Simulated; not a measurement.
Gas-phase electronic energies from the program, PBE0-D4/def2-TZVP geometries. CCSD(T)/CBS adds triple-zeta CCSD(T) − MP2 to the extrapolated MP2 energy (def2 sets, frozen cores). This one scheme is used for every species. DFT in def2-TZVPP. Each species was taken in one conformer, which may not be the lowest.

`B[Si@@H]1C[C@H]1F` + `O[SiH](O)F` → `BO[SiH](O)F` + `FC1C[SiH2]1`  (cleavage of the B–Si bond)

```tsv
species	r2SCAN-D4 energy (Eh)
`B[Si@@H]1C[C@H]1F`	-493.88196
`O[SiH](O)F`	-541.75505
`BO[SiH](O)F`	-567.21709
`FC1C[SiH2]1`	-468.46434
```

Problem. Work out ΔE.

Solution. ΔE = (-567.21709) + (-468.46434) − (-493.88196) − (-541.75505) = -0.04442 Eh = -116.6 kJ/mol. CCSD(T)/CBS gives -128.8 kJ/mol.

Largest T1 diagnostic among the species: 0.017.

In def2-TZVPP, CCSD(T) changes the Hartree–Fock value by +30.3 kJ/mol (the triples alone add +5.6 kJ/mol) and MP2 changes it by +26.2 kJ/mol. From PBE to PBE0 (25 % exact exchange), in def2-TZVPP and without D4, ΔE moves by −11.8 kJ/mol.

Wall-clock times of runs on species here: PBE0-D4/def2-TZVP vibrational analysis (3 runs), 54 s to 2.1 min each. They ran on 2 threads of Arm Neoverse V1 or Arm Neoverse V2 (where recorded). Some shared hosts; development build.
